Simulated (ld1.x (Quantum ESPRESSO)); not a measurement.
**O (Z = 8): TM pseudisation with revPBE, scalar-relativistic reference atom.**

ld1.x (Quantum ESPRESSO) 7.5 was run on this input:

```
&input
   title='O', zed=8., rel=1, dft='REVPBE', iswitch=3,
   config='[He] 2s2 2p3',
   nld=2, rlderiv=1.65, eminld=-41.0, emaxld=5.0, deld=0.1
 /
 &inputp
   pseudotype=2, tm=.true., lloc=1,
   nlcc=.false.,
   file_pseudopw='O.UPF', file_wfcaegen='ae.wfc', file_wfcncgen='nc.wfc', file_beta='beta', file_chi='chi'
 /
2
1S  1  0   2.00   0.00  0.30  0.30  0.0
2P  2  1   3.00   0.00  1.50  1.50  0.0
 &test
   configts(1)='1s2 2s2 2p3'
 /
```

Command:

```bash
ld1.x < O.in > O.out
```

The program printed (shortened: banner, matrices, multipoles, cross overlaps and the repeated all-electron block are left out):

```
[... start of the log left out ...]
     normalization and overlap integrals

     s(1S/1S) =  1.000000  <r> =   0.1993  <r2> =    0.0537  r(max) =   0.1298
     s(2S/2S) =  1.000000  <r> =   1.0831  <r2> =    1.4085  r(max) =   0.8569
     s(2P/2P) =  1.000000  <r> =   1.1105  <r2> =    1.5754  r(max) =   0.7851

     ------------------------ End of All-electron run ------------------------

     --------------------- Generating NC pseudopotential ---------------------

      Generating local pot.: lloc=1, matching radius rcloc =   1.5000

      Wfc   1S  rcut= 0.300  Using Troullier-Martins method

       Warning: n=1, l=0 expected 0 nodes, found 1
       Setting wfc to zero for this iteration
       (This warning will only be printed once per wavefunction)

     ------------------- End of pseudopotential generation -------------------

     Computing logarithmic derivative in   1.65174

       Warning: n=2, l=0 expected 1 nodes, found 2
       Setting wfc to zero for this iteration
       (This warning will only be printed once per wavefunction)

       Warning: n=2, l=1 expected 0 nodes, found 1
       Setting wfc to zero for this iteration
       (This warning will only be printed once per wavefunction)

 %%%%%%%%%%%%%%%%%%%%%%%%%%%%%%%%%%%%%%%%%%%%%%%%%%%%%%%%%%%%%%%%%%%%%%%%%%%%%%
     Error in routine run_pseudo (1):
     Errors in PS-KS equation
 %%%%%%%%%%%%%%%%%%%%%%%%%%%%%%%%%%%%%%%%%%%%%%%%%%%%%%%%%%%%%%%%%%%%%%%%%%%%%%

     stopping ...
```

The run stopped because the pseudo-atom solver did not find the valence states with the expected number of nodes, which is the usual sign of a ghost state.

The run took about 0.65 s on one core of a shared server CPU.
